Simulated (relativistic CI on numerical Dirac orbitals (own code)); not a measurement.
**Sensitivity of the levels of Es LXXXIV to α and to the nuclear radius**

These numbers are calculated, not measured: Dirac-Coulomb-Breit CI, orbitals from a KLI potential per configuration, derivatives by finite differences, unscaled Slater integrals, QED left out (own radial code, finite nucleus).

Configurations in the expansion (outside the closed core [Ne]): 3s2 3p4, 3s2 3p3 3d, 3s 3p5, 3s2 3p2 3d2, 3p6, 3s 3p4 3d, 3p4 3d2, 3s 3p3 3d2. Levels of other configurations are missing.

With x = (α/α₀)² − 1 an excitation energy changes as ω = ω₀ + qx; K = 2q/ω₀ is the relative enhancement. Terms are leading LS components, so labels can repeat. The field-shift factor is F = δν/δ⟨r²⟩ for the transition from the lowest level.

Lowest level 3s2 3p4 3P_2.

| Level | ω₀ (cm⁻¹) | q (cm⁻¹) | K | F (GHz/fm²) |
| --- | --- | --- | --- | --- |
| 3s2 3p4 1S_0 | 236732 | 24010 | 0.203 | 21.6 |
| 3s2 3p3 3d 3D°_2 | 2806541 | 287500 | 0.205 | 222 |
| 3s2 3p3 3d 3F°_3 | 2912768 | 282100 | 0.194 | 235 |
| 3s2 3p3 3d 3D°_1 | 2917194 | 301500 | 0.207 | 193 |
| 3s2 3p3 3d 3P°_0 | 2917487 | 313300 | 0.215 | 218 |
| 3s2 3p3 3d 3F°_4 | 5316969 | 2.854e+06 | 1.07 | 519 |
| 3s2 3p3 3d 3D°_2 | 5428551 | 2.894e+06 | 1.07 | 424 |
| 3s2 3p3 3d 3D°_3 | 5633991 | 2.892e+06 | 1.03 | 484 |
| 3s2 3p2 3d2 3F_2 | 5717931 | 599800 | 0.21 | 411 |
| 3s2 3p3 3d 3D°_1 | 5775873 | 2.914e+06 | 1.01 | 490 |
| 3s2 3p2 3d2 3P_0 | 6032542 | 642900 | 0.213 | 418 |
| 3s2 3p2 3d2 3F_3 | 8301294 | 3.194e+06 | 0.77 | 661 |
| 3s2 3p2 3d2 3P_2 | 8431984 | 3.196e+06 | 0.758 | 665 |

At this charge energies of transitions that change n are usually good to better than 1 %, and those within a shell (Δn = 0) to a few per cent.
